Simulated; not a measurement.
Lu I, configuration [Xe] 4f14 5d1 6s2.

Calculated with a radial shooting solver on a logarithmic mesh with Libxc functionals: Dirac Kohn-Sham, LDA (Slater exchange, Perdew-Wang correlation), spin-unpolarised, spherical densities, point nucleus; open shells are shared between the two j in proportion to 2j + 1; speed of light set to 102.777 atomic units (0.75 times the physical value, a model run).

Energy parts (hartree):
total: -15326.2228
kinetic: 19337.8681
electron-nucleus: -40233.0328
Hartree: 5877.9580
exchange-correlation: -309.0161

Orbitals (lengths in bohr, moments of r in powers of bohr):
1s1/2: occ. 2; eigenvalue (hartree) -2501.501; <r^4> 5.385e-07; <1/r> 97.01; <r^2> 0.0004314; <r> 0.01748
2s1/2: occ. 2; eigenvalue (hartree) -443.8724; <r^4> 0.00007614; <1/r> 24.25; <r^2> 0.006495; <r> 0.07325
2p1/2: occ. 2; eigenvalue (hartree) -422.6073; <r^4> 0.00004436; <1/r> 24.10; <r^2> 0.004506; <r> 0.05945
2p3/2: occ. 4; eigenvalue (hartree) -336.0368; <r^4> 0.00008856; <1/r> 17.30; <r^2> 0.006683; <r> 0.07396
3s1/2: occ. 2; eigenvalue (hartree) -101.1998; <r^4> 0.003007; <1/r> 8.494; <r^2> 0.04429; <r> 0.1960
3p1/2: occ. 2; eigenvalue (hartree) -92.16717; <r^4> 0.002648; <1/r> 8.363; <r^2> 0.04050; <r> 0.1857
3p3/2: occ. 4; eigenvalue (hartree) -73.51958; <r^4> 0.004431; <1/r> 6.623; <r^2> 0.05296; <r> 0.2133
3d3/2: occ. 4; eigenvalue (hartree) -59.62972; <r^4> 0.003056; <1/r> 6.493; <r^2> 0.04126; <r> 0.1870
3d5/2: occ. 6; eigenvalue (hartree) -56.21549; <r^4> 0.003518; <1/r> 6.164; <r^2> 0.04458; <r> 0.1949
4s1/2: occ. 2; eigenvalue (hartree) -20.75428; <r^4> 0.07258; <1/r> 3.467; <r^2> 0.2229; <r> 0.4435
4p1/2: occ. 2; eigenvalue (hartree) -17.11022; <r^4> 0.07968; <1/r> 3.335; <r^2> 0.2302; <r> 0.4488
4p3/2: occ. 4; eigenvalue (hartree) -12.77628; <r^4> 0.1339; <1/r> 2.744; <r^2> 0.2985; <r> 0.5116
4d3/2: occ. 4; eigenvalue (hartree) -7.34718; <r^4> 0.1813; <1/r> 2.511; <r^2> 0.3327; <r> 0.5346
4d5/2: occ. 6; eigenvalue (hartree) -6.68994; <r^4> 0.2114; <1/r> 2.394; <r^2> 0.3590; <r> 0.5555
4f5/2: occ. 6; eigenvalue (hartree) -0.25778; <r^4> 1.935; <1/r> 1.809; <r^2> 0.7455; <r> 0.7407
4f7/2: occ. 8; eigenvalue (hartree) -0.16546; <r^4> 2.804; <1/r> 1.747; <r^2> 0.8416; <r> 0.7775
5s1/2: occ. 2; eigenvalue (hartree) -2.70015; <r^4> 2.544; <1/r> 1.284; <r^2> 1.304; <r> 1.075
5p1/2: occ. 2; eigenvalue (hartree) -1.65637; <r^4> 4.233; <1/r> 1.133; <r^2> 1.639; <r> 1.199
5p3/2: occ. 4; eigenvalue (hartree) -1.08510; <r^4> 8.591; <1/r> 0.9250; <r^2> 2.311; <r> 1.422
5d3/2: occ. 0.4; eigenvalue (hartree) -0.05957; <r^4> 315.9; <1/r> 0.4749; <r^2> 11.08; <r> 2.923
5d5/2: occ. 0.6; eigenvalue (hartree) -0.04099; <r^4> 548.9; <1/r> 0.4242; <r^2> 14.33; <r> 3.304
6s1/2: occ. 2; eigenvalue (hartree) -0.20555; <r^4> 253.9; <1/r> 0.3862; <r^2> 12.49; <r> 3.304

The highest occupied level is 5d5/2 at -1.115 eV. The density falls to 0.001 e/bohr^3 at r = 4.90 bohr.

Timing: the calculation behind this took 0.12 s of wall time on one thread (processor not recorded).
